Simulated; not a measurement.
Computed with an electronic-structure code on PBE0-D4/def2-TZVP structures; ΔE is electronic, products minus reactants. CCSD(T)/CBS adds triple-zeta CCSD(T) − MP2 to the extrapolated MP2 energy (def2 sets, frozen cores). This one scheme is used for every species. DFT in def2-TZVPP. B3LYP here is the variant with VWN-RPA as its local correlation; programs differ in this. Elements past krypton have def2 core potentials. For In outer-core shells are correlated without core-valence functions, which leaves a few kJ/mol of doubt a bond. One conformer a species, not always the lowest.

Consider the ligand exchange at the In–N bond: `[OH][InH][NH][SiH3]` + CH₃NH₂ → `C[NH][InH][OH]` + `N[SiH3]`.

`[OH][InH][NH][SiH3]`:

```xyz
10

O    -0.386    2.226    2.193
In    0.633    1.246    0.800
N    -0.453   -0.263   -0.006
Si    0.031   -1.358   -1.235
H    -1.272    1.887    2.335
H     2.214    1.695    0.406
H    -1.386   -0.372    0.366
H     1.427   -0.998   -1.608
H     0.013   -2.782   -0.792
H    -0.820   -1.280   -2.459
```

CH₃NH₂:

Cartesian coordinates in Å:
```
C 0.444 0.302 0.184
N -0.824 -0.177 -0.339
H 1.161 -0.481 0.473
H 0.262 0.927 1.061
H 0.928 0.936 -0.563
H -1.294 -0.758 0.343
H -0.677 -0.750 -1.160
```

`C[NH][InH][OH]`:

Cartesian coordinates in Å:
```
C -0.677 0.736 1.043
N -0.775 -0.456 0.236
In 0.503 -1.087 -1.175
O 2.051 0.144 -1.390
H -0.649 0.516 2.118
H 0.244 1.277 0.811
H -1.506 1.435 0.869
H -1.605 -0.993 0.427
H 0.397 -2.479 -2.131
H 2.017 0.906 -0.808
```

`N[SiH3]`:

Cartesian coordinates in Å:
```
N -0.247 -0.226 1.013
Si 0.255 0.101 -0.600
H -0.885 -0.986 1.191
H -0.419 0.538 1.646
H 0.697 -1.180 -1.209
H -0.783 0.687 -1.501
H 1.383 1.065 -0.539
```

```tsv
level	ΔE (kcal/mol)	difference from CCSD(T)/CBS
PBE-D4	3.9	-1.0
r2SCAN-D4	4.4	-0.5
PBE0-D4	4.5	-0.4
B3LYP-D4	4.2	-0.7
ωB97X-V	4.5	-0.4
ωB97M-V	4.5	-0.4
B2PLYP	4.5	-0.4
PBE	3.9	-1.0
r2SCAN	4.4	-0.5
PBE0	4.4	-0.5
B3LYP	4.1	-0.8
HF/def2-TZVPP	5.8	0.9
MP2/def2-TZVPP	5.0	0.1
SCS-MP2/def2-TZVPP	5.2	0.3
CCSD/def2-TZVPP	5.2	0.3
CCSD(T)/def2-TZVPP	5.1	0.2
HF/def2-QZVPP	5.8	0.9
MP2/def2-QZVPP	4.9	0.0
SCS-MP2/def2-QZVPP	5.1	0.2
HF/CBS(def2)	5.8	0.9
MP2/CBS(def2)	4.8	-0.1
CCSD/CBS(def2)	4.9	0.0
CCSD(T)/CBS	4.9	0
```

Largest T1 diagnostic among the species: 0.016.

CCSD(T)/CBS has its own doubt, a few kJ/mol and more with outer-core shells, so smaller differences from it don't rank the levels.

Wall times of runs on species here (7 to 10 atoms): PBE-D4/def2-TZVPP single point (4 runs), 0.65 to 3.7 s each; r2SCAN-D4/def2-TZVPP single point (4 runs), 1.2 to 6.5 s each; B97M-V/def2-TZVPP single point (3 runs), 2 to 6.5 s each; PBE0-D4/def2-TZVP relaxation (4 runs), 4 to 33 s each; PBE0-D4/def2-TZVP vibrational analysis (3 runs), 15 s to 2.3 min each; CCSD(T)/def2-TZVPP single point (4 runs), 3.6 s to 4 min each. They ran on 2 to 4 threads of various Arm Neoverse and Intel Xeon processors (where recorded). Some hosts were shared with other jobs. The program was a development build.
